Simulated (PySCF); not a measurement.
PySCF job for iminoborane (BH₂N), SMILES B=N, HF/def2-TZVPD. The structure is a stationary point at B3LYP-D3(BJ)/def2-TZVPD.

```python
import numpy as np
from pyscf import gto, scf, dft, lo
from pyscf.data import radii
from pyscf.prop.polarizability import rks as pol

mol = gto.M(
    atom='''
    B     0.00000000    0.00000000    0.69227649
    N     0.00000000    0.00000000   -0.54103058
    H     0.00000000    0.00000000    1.85907601
    H     0.00000000    0.00000000   -1.53324444
    ''',
    basis='def2-TZVPD',
    charge=0,
    spin=0,
    symmetry=True,
    symmetry_subgroup='C2v',
    max_memory=1600,
    verbose=4,
)
mf = scf.RHF(mol).density_fit(auxbasis='def2-universal-jkfit')
mf.conv_tol = 1e-10
mf.max_cycle = 100
mf.kernel()
mf.analyze()

# [left out here: the lines that compute and print the populations, bond orders and multipoles]
```

Log of the run:

```
PySCF version 2.14.0

[INPUT] verbose = 4
[INPUT] num. atoms = 4
[INPUT] num. electrons = 14
[INPUT] charge = 0
[INPUT] spin (= nelec alpha-beta = 2S) = 0
[INPUT] symmetry True subgroup C2v
[INPUT] Mole.unit = angstrom
[INPUT] Symbol           X                Y                Z      unit          X                Y                Z       unit  Magmom
[INPUT]  1 B      0.000000000000   0.000000000000   0.692276490000 AA    0.000000000000   0.000000000000   1.308212968575 Bohr   0.0
[INPUT]  2 N      0.000000000000   0.000000000000  -0.541030580000 AA    0.000000000000   0.000000000000  -1.022399621215 Bohr   0.0
[INPUT]  3 H      0.000000000000   0.000000000000   1.859076010000 AA    0.000000000000   0.000000000000   3.513144503649 Bohr   0.0
[INPUT]  4 H      0.000000000000   0.000000000000  -1.533244440000 AA    0.000000000000   0.000000000000  -2.897412073612 Bohr   0.0

nuclear repulsion = 23.906705163972
point group symmetry = Coov, use subgroup C2v
symmetry origin: [ 0.00000000e+00  0.00000000e+00 -5.39921768e-09]
symmetry axis x: [1. 0. 0.]
symmetry axis y: [0. 1. 0.]
symmetry axis z: [0. 0. 1.]
num. orbitals of irrep A1 = 44
num. orbitals of irrep A2 = 8
num. orbitals of irrep B1 = 20
num. orbitals of irrep B2 = 20
number of shells = 36
number of NR pGTOs = 126
number of NR cGTOs = 92
basis = def2-TZVPD
ecp = {}


[settings echo left out]
init E= -80.4038301123015
HOMO (B1) = -0.361240835242315  LUMO (A1) = 0.0449881613586829  gap/eV = 11.05405
cycle= 1 E= -80.2848919740523  delta_E= 0.119  |g|= 0.376  |ddm|= 1.62
HOMO (B1) = -0.378980043487305  LUMO (A1) = 0.0459278956546392  gap/eV = 11.56233
cycle= 2 E= -80.3153885854615  delta_E= -0.0305  |g|= 0.249  |ddm|= 0.544
HOMO (B2) = -0.435618237500606  LUMO (A1) = 0.0484049380337623  gap/eV = 13.17094
cycle= 3 E= -80.3282414621821  delta_E= -0.0129  |g|= 0.0426  |ddm|= 0.149
HOMO (B1) = -0.429575402870832  LUMO (A1) = 0.0487415769775552  gap/eV = 13.01567
cycle= 4 E= -80.3289267263103  delta_E= -0.000685  |g|= 0.00612  |ddm|= 0.0583
HOMO (B2) = -0.428919968575131  LUMO (A1) = 0.0488045818873726  gap/eV = 12.99955
cycle= 5 E= -80.3289437282234  delta_E= -1.7e-05  |g|= 0.00145  |ddm|= 0.0141
HOMO (B2) = -0.429236285174959  LUMO (A1) = 0.048794352149292  gap/eV = 13.00788
cycle= 6 E= -80.3289444988113  delta_E= -7.71e-07  |g|= 0.000485  |ddm|= 0.00336
HOMO (B1) = -0.429215282101964  LUMO (A1) = 0.0488050356549756  gap/eV = 13.00760
cycle= 7 E= -80.328944575663  delta_E= -7.69e-08  |g|= 6.76e-05  |ddm|= 0.000845
HOMO (B2) = -0.429227023737353  LUMO (A1) = 0.0488050273701059  gap/eV = 13.00791
cycle= 8 E= -80.3289445778172  delta_E= -2.15e-09  |g|= 9e-06  |ddm|= 0.000183
HOMO (B2) = -0.429226389187167  LUMO (A1) = 0.0488050683023218  gap/eV = 13.00790
cycle= 9 E= -80.3289445778609  delta_E= -4.36e-11  |g|= 8.34e-07  |ddm|= 3.05e-05
HOMO (B2) = -0.429226447861797  LUMO (A1) = 0.048805056106179  gap/eV = 13.00790
Extra cycle  E= -80.3289445778612  delta_E= -3.55e-13  |g|= 2.8e-07  |ddm|= 1.75e-06
converged SCF energy = -80.3289445778612
**** SCF Summaries ****
Total Energy =                         -80.328944577861222
Nuclear Repulsion Energy =              23.906705163971996
One-electron Energy =                 -155.542787312809480
Two-electron Energy =                   51.307137570976273
Two-electron Coulomb Energy =           62.508286246027410
DFT Exchange-Correlation Energy =      -11.201148675051137
HOMO-LUMO gap [eV] =                    13.007899784193768
Wave-function symmetry = A1
occupancy for each irrep:     A1   A2   B1   B2
                               5    0    1    1
**** MO energy ****
MO #1 (A1 #1), energy= -15.5333039834484 occ= 2
MO #2 (A1 #2), energy= -7.60886458086793 occ= 2
MO #3 (A1 #3), energy= -1.11177584502727 occ= 2
MO #4 (A1 #4), energy= -0.73601995268965 occ= 2
MO #5 (A1 #5), energy= -0.615838945455891 occ= 2
MO #6 (B1 #1), energy= -0.429226447861799 occ= 2
MO #7 (B2 #1), energy= -0.429226447861797 occ= 2
MO #8 (A1 #6), energy= 0.048805056106179 occ= 0
MO #9 (A1 #7), energy= 0.0991981318967543 occ= 0
MO #10 (B1 #2), energy= 0.11701931437367 occ= 0
MO #11 (B2 #2), energy= 0.11701931437367 occ= 0
MO #12 (A1 #8), energy= 0.136824712945987 occ= 0
MO #13 (A1 #9), energy= 0.190827431302267 occ= 0
MO #14 (A2 #1), energy= 0.190827431302267 occ= 0
MO #15 (B1 #3), energy= 0.193900451984749 occ= 0
MO #16 (B2 #3), energy= 0.19390045198475 occ= 0
MO #17 (A1 #10), energy= 0.212280797900194 occ= 0
MO #18 (A1 #11), energy= 0.242878573982127 occ= 0
MO #19 (B1 #4), energy= 0.258118832067862 occ= 0
MO #20 (B2 #4), energy= 0.258118832067855 occ= 0
MO #21 (A1 #12), energy= 0.292641149801563 occ= 0
MO #22 (B1 #5), energy= 0.293331964125364 occ= 0
MO #23 (B2 #5), energy= 0.293331964125359 occ= 0
MO #24 (A1 #13), energy= 0.368923416535139 occ= 0
MO #25 (A1 #14), energy= 0.380254750284845 occ= 0
MO #26 (B1 #6), energy= 0.434563563963012 occ= 0
MO #27 (B2 #6), energy= 0.43456356396301 occ= 0
MO #28 (A1 #15), energy= 0.488313399853645 occ= 0
MO #29 (A2 #2), energy= 0.488313399853646 occ= 0
MO #30 (A1 #16), energy= 0.507871517162691 occ= 0
MO #31 (A1 #17), energy= 0.566852215488169 occ= 0
MO #32 (A1 #18), energy= 0.652382937296458 occ= 0
MO #33 (B1 #7), energy= 0.694805890918874 occ= 0
MO #34 (B2 #7), energy= 0.694805890918858 occ= 0
MO #35 (A1 #19), energy= 0.702375552934743 occ= 0
MO #36 (A2 #3), energy= 0.702375552934743 occ= 0
MO #37 (B1 #8), energy= 0.730128063637515 occ= 0
MO #38 (B2 #8), energy= 0.730128063637525 occ= 0
MO #39 (A1 #20), energy= 0.842824205408053 occ= 0
MO #40 (A1 #21), energy= 0.903608518492021 occ= 0
MO #41 (B1 #9), energy= 0.923935884514987 occ= 0
MO #42 (B2 #9), energy= 0.923935884515007 occ= 0
MO #43 (A1 #22), energy= 1.08304460692138 occ= 0
MO #44 (A1 #23), energy= 1.13817710232984 occ= 0
MO #45 (A1 #24), energy= 1.35087274460662 occ= 0
MO #46 (B1 #10), energy= 1.37746183687753 occ= 0
MO #47 (B2 #10), energy= 1.37746183687757 occ= 0
MO #48 (A1 #25), energy= 1.47556760943635 occ= 0
MO #49 (A1 #26), energy= 1.54377276436268 occ= 0
MO #50 (A2 #4), energy= 1.54377276436268 occ= 0
MO #51 (B1 #11), energy= 1.67930523851235 occ= 0
MO #52 (B2 #11), energy= 1.67930523851235 occ= 0
MO #53 (A1 #27), energy= 1.69133644506102 occ= 0
MO #54 (B1 #12), energy= 1.94997786498481 occ= 0
MO #55 (B2 #12), energy= 1.94997786498481 occ= 0
MO #56 (B1 #13), energy= 2.07894853917238 occ= 0
MO #57 (B2 #13), energy= 2.07894853917242 occ= 0
MO #58 (A1 #28), energy= 2.13840322942347 occ= 0
MO #59 (A1 #29), energy= 2.15427914352436 occ= 0
MO #60 (A2 #5), energy= 2.15427914352436 occ= 0
MO #61 (A1 #30), energy= 2.20473035322137 occ= 0
MO #62 (A2 #6), energy= 2.20473035322138 occ= 0
MO #63 (A1 #31), energy= 2.22531218700391 occ= 0
MO #64 (B1 #14), energy= 2.27851431813206 occ= 0
MO #65 (B2 #14), energy= 2.27851431813207 occ= 0
MO #66 (A1 #32), energy= 2.6094749422336 occ= 0
MO #67 (B1 #15), energy= 2.66240796824113 occ= 0
MO #68 (B2 #15), energy= 2.66240796824111 occ= 0
MO #69 (B1 #16), energy= 2.87322334221649 occ= 0
MO #70 (B2 #16), energy= 2.87322334221648 occ= 0
MO #71 (A1 #33), energy= 3.03434333193064 occ= 0
MO #72 (A1 #34), energy= 3.26321855610426 occ= 0
MO #73 (B1 #17), energy= 3.32773628200601 occ= 0
MO #74 (B2 #17), energy= 3.32773628200604 occ= 0
MO #75 (A1 #35), energy= 3.55997211357739 occ= 0
MO #76 (A1 #36), energy= 3.83286524026826 occ= 0
MO #77 (A1 #37), energy= 3.95535110381154 occ= 0
MO #78 (B1 #18), energy= 4.34116795936795 occ= 0
MO #79 (B2 #18), energy= 4.34116795936795 occ= 0
MO #80 (A1 #38), energy= 4.66871794697574 occ= 0
MO #81 (A2 #7), energy= 4.66871794697574 occ= 0
MO #82 (A1 #39), energy= 5.12249611964472 occ= 0
MO #83 (A1 #40), energy= 5.14901363708857 occ= 0
MO #84 (A2 #8), energy= 5.14901363708858 occ= 0
MO #85 (B1 #19), energy= 5.28871994296989 occ= 0
MO #86 (B2 #19), energy= 5.2887199429699 occ= 0
MO #87 (B1 #20), energy= 5.4490357178632 occ= 0
MO #88 (B2 #20), energy= 5.4490357178632 occ= 0
MO #89 (A1 #41), energy= 5.88099336340585 occ= 0
MO #90 (A1 #42), energy= 6.79506381374641 occ= 0
MO #91 (A1 #43), energy= 15.6232549227272 occ= 0
MO #92 (A1 #44), energy= 33.7679302224405 occ= 0
 ** Mulliken pop on meta-lowdin orthogonal AOs  **
 ** Mulliken pop  **
pop of  0 B 1s            1.99992
pop of  0 B 2s            0.79443
pop of  0 B 3s            0.00463
pop of  0 B 4s            0.00036
pop of  0 B 5s            0.00075
pop of  0 B 6s            0.00005
pop of  0 B 2px           0.54483
pop of  0 B 2py           0.54483
pop of  0 B 2pz           0.94696
pop of  0 B 3px           0.00010
pop of  0 B 3py           0.00010
pop of  0 B 3pz           0.01181
pop of  0 B 4px           0.00026
pop of  0 B 4py           0.00026
pop of  0 B 4pz           0.00175
pop of  0 B 3dxy          0.00000
pop of  0 B 3dyz          0.00529
pop of  0 B 3dz^2         0.00194
pop of  0 B 3dxz          0.00529
pop of  0 B 3dx2-y2       0.00000
pop of  0 B 4dxy          0.00000
pop of  0 B 4dyz          0.00000
pop of  0 B 4dz^2         0.00068
pop of  0 B 4dxz          0.00000
pop of  0 B 4dx2-y2       0.00000
pop of  0 B 5dxy          0.00000
pop of  0 B 5dyz          0.00056
pop of  0 B 5dz^2         0.00077
pop of  0 B 5dxz          0.00056
pop of  0 B 5dx2-y2       0.00000
pop of  0 B 4f-3          0.00000
pop of  0 B 4f-2          0.00000
pop of  0 B 4f-1          0.00004
pop of  0 B 4f+0          0.00270
pop of  0 B 4f+1          0.00004
pop of  0 B 4f+2          0.00000
pop of  0 B 4f+3          0.00000
pop of  1 N 1s            1.99999
pop of  1 N 2s            1.22255
pop of  1 N 3s            0.00342
pop of  1 N 4s            0.00089
pop of  1 N 5s            0.00024
pop of  1 N 6s            0.00011
pop of  1 N 2px           1.43938
pop of  1 N 2py           1.43938
pop of  1 N 2pz           1.31399
pop of  1 N 3px           0.00423
pop of  1 N 3py           0.00423
pop of  1 N 3pz           0.00132
pop of  1 N 4px           0.00015
pop of  1 N 4py           0.00015
pop of  1 N 4pz           0.00106
pop of  1 N 3dxy          0.00000
pop of  1 N 3dyz          0.00020
pop of  1 N 3dz^2         0.00610
pop of  1 N 3dxz          0.00020
pop of  1 N 3dx2-y2       0.00000
pop of  1 N 4dxy          0.00000
pop of  1 N 4dyz          0.00067
pop of  1 N 4dz^2         0.00072
pop of  1 N 4dxz          0.00067
pop of  1 N 4dx2-y2       0.00000
pop of  1 N 5dxy          0.00000
pop of  1 N 5dyz          0.00137
pop of  1 N 5dz^2         0.00090
pop of  1 N 5dxz          0.00137
pop of  1 N 5dx2-y2       0.00000
pop of  1 N 4f-3          0.00000
pop of  1 N 4f-2          0.00000
pop of  1 N 4f-1          0.00065
pop of  1 N 4f+0          0.00212
pop of  1 N 4f+1          0.00065
pop of  1 N 4f+2          0.00000
pop of  1 N 4f+3          0.00000
pop of  2 H 1s            0.95090
pop of  2 H 2s            0.00663
pop of  2 H 3s            0.00138
pop of  2 H 2px           0.00026
pop of  2 H 2py           0.00026
pop of  2 H 2pz           0.00240
pop of  2 H 3px           0.00016
pop of  2 H 3py           0.00016
pop of  2 H 3pz           0.00045
pop of  3 H 1s            0.70452
pop of  3 H 2s            0.00711
pop of  3 H 3s            0.00442
pop of  3 H 2px           0.00156
pop of  3 H 2py           0.00156
pop of  3 H 2pz           0.00124
pop of  3 H 3px           0.00029
pop of  3 H 3py           0.00029
pop of  3 H 3pz           0.00079
 [note: PySCF takes these on meta-Lowdin orbitals]
 ** Mulliken atomic charges  **
charge of    0B =      0.13109
charge of    1N =     -0.44671
charge of    2H =      0.03740
charge of    3H =      0.27822
Dipole moment(X, Y, Z, Debye):  0.00000,  0.00000,  0.45413
Mulliken charges [-0.4329  0.0878  0.0734  0.2717] spin [0. 0. 0. 0.]
lowdin charges [-0.1325  0.1169  0.0017  0.0139] spin [0. 0. 0. 0.]
meta_lowdin charges [ 0.1311 -0.4467  0.0374  0.2782] spin [0. 0. 0. 0.]
IAO charges [ 0.2022 -0.5477  0.0296  0.3159] spin [0. 0. 0. 0.]
bond order B1-N2: Mayer 2.909, Wiberg (Lowdin) 2.805
bond order B1-H3: Mayer 0.878, Wiberg (Lowdin) 0.926
bond order N2-H3: Mayer 0.136, Wiberg (Lowdin) 0.260
bond order B1-H4: Mayer 0.016, Wiberg (Lowdin) 0.305
bond order N2-H4: Mayer 0.911, Wiberg (Lowdin) 1.124
dipole / D [0.     0.     0.4541] traceless quadrupole (Buckingham) / D A [[-2.673   0.      0.    ]
 [ 0.     -2.673   0.    ]
 [ 0.      0.      5.3461]]
ESP charges [ 0.4259 -0.9295  0.0196  0.484 ]
Isotropic polarizability 21.6275008647
Polarizability anisotropy 9.97921821266
```

The run converged.
